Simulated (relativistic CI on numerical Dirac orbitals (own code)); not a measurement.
Crystal-field levels of Pa3+, 5f2

Calculated by Dirac-Coulomb-Breit CI, orbitals from a KLI potential per configuration, model QED (radiative potential, 1s self-energy scaled to tabulated hydrogen-like ionisation energies), valence Slater integrals scaled by 0.75, one configuration in a parametric crystal field (own radial code).

Field parameters in Wybourne normalisation; cubic f-shell fields have B⁴₄ = √(5/14) B⁴₀ and B⁶₄ = −√(7/2) B⁶₀. The field is a parameter set, without covalency.

S and J are read from ⟨S²⟩ = S(S + 1) and ⟨J²⟩ = J(J + 1) of each level; they are not fictitious spins.

Oh, B40 = -4270, B60 = 2060 cm⁻¹, the lowest 16 levels:

```
E (cm⁻¹)  Degeneracy  Irrep     S     J
     0.0           3     T2  0.94  4.00
     797           1     A1  0.97  4.01
     821           3     T1  0.94  4.03
     880           2      E  0.91  3.95
    4067           2      E  0.98  4.24
    4124           3     T2  0.97  3.32
    4491           3     T1  1.00  4.95
    4997           3     T1  1.00  4.93
    5348           2      E  0.90  3.39
    5816           3     T2  0.98  4.28
    7164           3     T2  0.66  4.23
    7341           1     A2  1.00  3.88
    7361           3     T2  0.99  4.23
    7508           2      E  0.74  4.36
    7580           3     T1  0.80  4.58
    8049           1     A1  0.86  5.21
```

C2v, B20 = 230, B22 = -270, B40 = 1760, B42 = 660, B44 = 1700, B60 = 190, B62 = 250, B64 = 970, B66 = 150 cm⁻¹, the lowest 10 levels:

```tsv
E (cm⁻¹)	Degeneracy	S	J
0.0	1	0.93	4.00
8.3	1	0.94	4.01
38.4	1	0.94	3.98
107	1	0.94	4.00
244	1	0.93	4.00
342	1	0.94	3.99
656	1	0.94	3.99
759	1	0.94	4.00
836	1	0.93	4.00
3931	1	0.97	3.94
```

Oh, B40 = 2520, B60 = 1670 cm⁻¹, the lowest 10 levels:

```
E (cm⁻¹)  Degeneracy  Irrep     S     J
     0.0           1     A1  0.96  4.00
     497           3     T1  0.94  4.03
     976           2      E  0.90  4.00
     977           3     T2  0.95  3.98
    3924           2      E  0.98  3.81
    4728           3     T1  1.00  4.97
    4907           3     T2  0.93  2.31
    5112           3     T2  1.00  4.96
    5252           3     T1  1.00  4.94
    6054           2      E  0.96  3.77
```

Oh, B40 = -2760, B60 = -1080 cm⁻¹, the lowest 16 levels:

| E (cm⁻¹) | Degeneracy | Irrep | S | J |
| --- | --- | --- | --- | --- |
| 0.0 | 3 | T2 | 0.93 | 3.99 |
| 303 | 2 | E | 0.95 | 3.99 |
| 659 | 3 | T1 | 0.94 | 4.01 |
| 1152 | 1 | A1 | 0.92 | 4.00 |
| 3791 | 2 | E | 0.97 | 3.93 |
| 4316 | 3 | T1 | 1.00 | 4.96 |
| 4548 | 3 | T2 | 0.96 | 3.21 |
| 4731 | 3 | T2 | 0.98 | 4.31 |
| 5179 | 3 | T1 | 1.00 | 4.98 |
| 5278 | 2 | E | 0.96 | 3.62 |
| 6987 | 3 | T2 | 0.61 | 3.91 |
| 7125 | 1 | A1 | 0.82 | 4.88 |
| 7347 | 3 | T1 | 0.93 | 4.45 |
| 7464 | 1 | A2 | 1.00 | 3.06 |
| 7589 | 3 | T1 | 0.80 | 3.70 |
| 7657 | 3 | T2 | 0.97 | 4.08 |

D3d, B20 = -1970, B40 = -4530, B43 = -4730, B60 = 1050, B63 = -1620, B66 = -1570 cm⁻¹, the lowest 10 levels:

```json
{"E (cm⁻¹)": "0.0", "Degeneracy": "1", "Irrep": "A1", "S": "0.93", "J": "3.97"}
{"E (cm⁻¹)": "591", "Degeneracy": "2", "Irrep": "E", "S": "0.93", "J": "4.00"}
{"E (cm⁻¹)": "657", "Degeneracy": "1", "Irrep": "A2", "S": "0.95", "J": "4.01"}
{"E (cm⁻¹)": "874", "Degeneracy": "2", "Irrep": "E", "S": "0.94", "J": "3.95"}
{"E (cm⁻¹)": "1818", "Degeneracy": "1", "Irrep": "A1", "S": "0.94", "J": "3.90"}
{"E (cm⁻¹)": "2323", "Degeneracy": "2", "Irrep": "E", "S": "0.94", "J": "3.96"}
{"E (cm⁻¹)": "4169", "Degeneracy": "2", "Irrep": "E", "S": "0.97", "J": "4.00"}
{"E (cm⁻¹)": "4536", "Degeneracy": "1", "Irrep": "A2", "S": "0.99", "J": "4.92"}
{"E (cm⁻¹)": "4546", "Degeneracy": "2", "Irrep": "E", "S": "0.99", "J": "4.43"}
{"E (cm⁻¹)": "4802", "Degeneracy": "1", "Irrep": "A1", "S": "0.99", "J": "4.58"}
```

The next free-ion level lies 4122 cm⁻¹ above the lowest; the field splits the ground level into components whose J stays near 4 as long as their spread is small against that gap.

Levels of this model without a field, named by their leading LS term (the scale mimics covalency, so terms lie below those of the real free ion): ³H4 0, ³F2 4122, ³H5 4232, ¹G4 7025, ³F3 7176, ³H6 8082, ³F4 12116, ¹D2 14737 cm⁻¹.
